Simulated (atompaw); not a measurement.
# How hard is this platinum (Pt) PAW (atompaw) potential?

```json
{
  "Element": "platinum (Pt)",
  "Generator": "atompaw 4.2.0.5",
  "Type": "PAW",
  "Functional": "PBE",
  "Relativity": "scalar-relativistic",
  "Frozen core": "[Kr] 4d10 4f14",
  "Valence charge": "18",
  "Reference configuration": "5s2 5p6 5d9 6s1 6p0",
  "Partial waves": "5s (bound): rc 1.75 bohr; 6s (bound): rc 1.75 bohr; 5p (bound): rc 1.65 bohr; 6p (bound, empty): rc 1.75 bohr; 5d (bound): rc 1.75 bohr; 5d channel at 3.95 Ry: rc 1.75 bohr",
  "Local potential": "bessel scheme, radius 1.35 bohr",
  "Core correction": "smooth core density matched at 1.25 bohr",
  "Augmentation charge": "sinc compensation charge, radius 1.45 bohr; PAW radius 1.75 bohr; waves and projectors: custom polynom vanderbiltortho"
}
```

The pseudo-atom Hamiltonian at the reference potential is diagonalised in spherical Bessel functions j_l(qr) that vanish at 20 bohr, with q² up to the cutoff. All-electron valence levels (Ry): 5s -7.4836, 6s -0.4160, 5p -4.1173, 6p -0.0617, 5d -0.4514.

Q: How do the lowest levels (Ry) of each channel move with the cutoff, and are there ghosts?

A:

```json
{"cutoff (Ry)": "8", "s #1": "-7.0518", "s #2": "-0.3515", "s #3": "0.0141", "p #1": "-2.4815", "p #2": "-0.0185", "d #1": "0.0379", "d #2": "0.0880", "f #1": "0.1138", "Σ f·Δε (mRy)": "15146.3"}
{"cutoff (Ry)": "15", "s #1": "-7.4635", "s #2": "-0.4123", "s #3": "0.0094", "p #1": "-3.9100", "p #2": "-0.0562", "d #1": "-0.2570", "d #2": "0.0679", "f #1": "0.1138", "Σ f·Δε (mRy)": "3036.7"}
{"cutoff (Ry)": "30", "s #1": "-7.4826", "s #2": "-0.4157", "s #3": "0.0091", "p #1": "-4.1152", "p #2": "-0.0616", "d #1": "-0.4498", "d #2": "0.0668", "f #1": "0.1138", "Σ f·Δε (mRy)": "29.6"}
{"cutoff (Ry)": "45", "s #1": "-7.4835", "s #2": "-0.4159", "s #3": "0.0091", "p #1": "-4.1168", "p #2": "-0.0617", "d #1": "-0.4508", "d #2": "0.0668", "f #1": "0.1138", "Σ f·Δε (mRy)": "8.5"}
{"cutoff (Ry)": "70", "s #1": "-7.4836", "s #2": "-0.4159", "s #3": "0.0091", "p #1": "-4.1172", "p #2": "-0.0617", "d #1": "-0.4513", "d #2": "0.0668", "f #1": "0.1138", "Σ f·Δε (mRy)": "1.0"}
{"cutoff (Ry)": "100", "s #1": "-7.4836", "s #2": "-0.4159", "s #3": "0.0091", "p #1": "-4.1173", "p #2": "-0.0617", "d #1": "-0.4514", "d #2": "0.0668", "f #1": "0.1138", "Σ f·Δε (mRy)": "0.1"}
{"cutoff (Ry)": "400", "s #1": "-7.4836", "s #2": "-0.4159", "s #3": "0.0091", "p #1": "-4.1173", "p #2": "-0.0617", "d #1": "-0.4514", "d #2": "0.0668", "f #1": "0.1138", "Σ f·Δε (mRy)": "0.0"}
```

Result: no extra level below or beside the all-electron valence levels (s, p, d, f tested); 10 mRy is reached at 45 Ry and 1 mRy at 80 Ry.

Run time: the atompaw run behind this took 14 s (wall time) on one thread (processor not recorded).
